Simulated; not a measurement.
`C[SiH](F)[SiH2]F` + H₂O → `C[SiH](O)F` + `F[SiH3]` at 298.15 K and 1 bar (formal hydrolysis of the Si–Si bond).

Isolated molecules relaxed with PBE0-D4/def2-TZVP; ΔE leaves out vibrations. CBS: MP2 limit from def2 TZ/QZ plus the TZ coupled-cluster correction, frozen cores. This one scheme is used for every species. One conformer a species, not always the lowest.

```
           species  CCSD(T)/CBS energy (Eh)  H − E (kJ/mol)  S (J/(mol·K))
`C[SiH](F)[SiH2]F`               -819.53717           203.6          373.5
               H₂O                -76.37941            66.4          188.7
      `C[SiH](O)F`               -505.24344           182.7          314.7
         `F[SiH3]`               -390.72345            82.6          238.5
```

H − E and S are ideal-gas, rigid-rotor, harmonic terms from PBE0-D4/def2-TZVP, for one conformer and one mirror image of each species. 1 Eh = 2625.50 kJ/mol, R = 8.31446 J/(mol·K).

Q: By hand: ΔE, ΔH, ΔS and ΔG.

A: ΔE = (-505.24344) + (-390.72345) − (-819.53717) − (-76.37941) = -0.05031 Eh = -132.1 kJ/mol. Δ(H − E) = 182.7 + 82.6 − 203.6 − 66.4 = -4.7, so ΔH = -136.8 kJ/mol. ΔS = 314.7 + 238.5 − 373.5 − 188.7 = -9.0 J/(mol·K). ΔG = -136.8 − 298.15 × (-9.0)/1000 = -134.1 kJ/mol.

Q: By hand: the equilibrium constant, and the temperature at which ΔG would vanish if ΔH and ΔS stayed fixed.

A: log₁₀ K = −ΔG/(RT ln 10) = 23.5. ΔG = 0 at ΔH/ΔS = 15200 K, far beyond where these terms or the molecules hold.

The number of gas molecules stays the same, so ΔS is small and ΔH decides. A doubt of 5 kJ/mol in ΔE shifts log₁₀ K by 0.9 here. Other conformers and mirror images would add mixing entropy, several J/(mol·K) or more a flexible species. Modes under 60 cm⁻¹, often nearly free rotors, make the harmonic entropy too high. These are equilibria of isolated gas molecules and say nothing of rates. Largest T1 diagnostic: 0.012 (customary marks: 0.02 for closed shells, 0.045 for open ones).

Wall-clock times of runs on species here (3 to 11 atoms): PBE0-D4/def2-TZVP relaxation (4 runs), 0.8 to 22 s each; PBE0-D4/def2-TZVP vibrational analysis (4 runs), 0.8 s to 2.2 min each. They ran on 2 to 4 threads of Arm Neoverse V1 (where recorded). Some hosts were shared, and the program was a development build.
